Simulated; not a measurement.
Task: Coherent X-ray form factor from a spherical all-electron density. All-electron calculation, scalar-relativistic Kohn-Sham, HCTH/407, spin-polarised, spherical densities, finite nucleus; Fermi nuclear charge, rms radius of each element as measured or else 0.836 A^(1/3) + 0.57 fm. Program: a radial shooting solver on a logarithmic mesh with Libxc functionals.

| sin(theta)/lambda (1/angstrom) | f0 (electrons) |
|---|---|
| 0.05 | 100.083 |
| 0.1 | 97.525 |
| 0.15 | 93.782 |
| 0.2 | 89.352 |
| 0.25 | 84.632 |
| 0.3 | 79.895 |
| 0.4 | 71.017 |
| 0.5 | 63.418 |
| 0.6 | 57.158 |
| 0.8 | 47.708 |
| 1 | 40.922 |
| 1.25 | 34.616 |
| 1.5 | 29.621 |
| 2 | 21.786 |

The species is in the configuration that NIST lists as its ground one. Which atom or ion scatters so?

Result: The rutherfordium ion Rf3+, [Rn] 5f14 7s1. Extrapolating in s^2 from the first two rows gives f0(0) = 100.9, near the electron count 101; among species with that count, the fall with angle is slower the higher Z, and the table is that of Z = 104; from so few rows the species is fixed only to a neighbour or two.

Time and hardware: the calculation behind this took 0.38 s (wall time) on one thread (processor not recorded).
